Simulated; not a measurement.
A nudged elastic band was laid between two geometries of CH$_{4}$NOSb (8 atoms, charge 0, multiplicity 1).

Method: RKS PBE0-D4/def2-SVP.

* movable images: 7
* climbing image: yes
* spring: 5.0 eV/Å²
* optimiser: quadratic models (default)
* start path: through a guess of the saddle point
* force threshold: 0.05 eV/Å
* iteration limit: 60
* end points: relaxed

Initial state:

```xyz
8
Properties=species:S:1:pos:R:3
O -0.479 1.587 -1.019
C 0.415 1.286 -0.249
N 0.400 0.148 0.463
Sb -1.336 -0.981 0.128
H 1.306 1.938 -0.087
H 1.185 -0.095 1.057
H -0.776 -1.650 -1.354
H -0.623 -2.289 1.006
```

Final state:

```xyz
8
Properties=species:S:1:pos:R:3
O -0.448 1.965 -1.972
C 0.640 2.060 -1.681
N 0.471 0.257 0.726
Sb -1.161 -0.999 0.637
H 0.536 0.710 1.636
H 1.360 -0.204 0.544
H -0.909 -1.356 -1.023
H -0.397 -2.489 1.077
```

(1) Which bonds break or form, and what moves?

(2) Give the energies along the band, and the barrier.

(3) What is the geometry of the highest image?

## Answers

(1) Bonds broken: C2–N3, C2–H5. Bonds formed: N3–H5. CH4NOSb becomes CO + H4NSb.

(2) The run converged. The highest image is number 3 of 0 to 8, 83.6 kcal/mol above the first end and 53.6 kcal/mol above the last; the last end lies 30.0 kcal/mol above the first. Neighbouring images differ by up to 2.4 eV, so the band resolves the path poorly. A vibrational analysis at the climbing image gives one clearly imaginary mode, 1749i cm⁻¹: a first-order saddle point. The orbitals stay closed-shell, which can raise the energy where a bond breaks towards radicals; this wasn't checked here.

```csv
image,path coordinate (Å),energy (kcal/mol),C2–N3 (Å),C2–H5 (Å),N3–H5 (Å)
0,0.00,0.0,1.34,1.12,2.08
1,0.57,2.3,1.34,1.11,2.04
2,1.14,28.1,1.35,1.13,1.77
3,1.71,83.6,1.43,1.37,1.26
4,2.25,57.6,1.58,1.88,1.04
5,2.79,40.5,2.13,2.34,1.02
6,3.33,31.9,2.57,2.85,1.02
7,3.87,30.0,2.97,3.38,1.02
8,4.42,30.0,3.01,3.58,1.02
```

(3) 
```xyz
8
Properties=species:S:1:pos:R:3
O -0.435 1.532 -1.256
C 0.524 1.403 -0.540
N 0.486 0.325 0.404
Sb -1.374 -0.904 0.132
H 0.832 1.469 0.791
H 1.403 -0.125 0.520
H -0.735 -1.687 -1.254
H -0.610 -2.071 1.148
```

Run time: 7.9 min on 2 threads of Arm Neoverse N1, with other jobs on the host, peak memory 0.2 GiB.
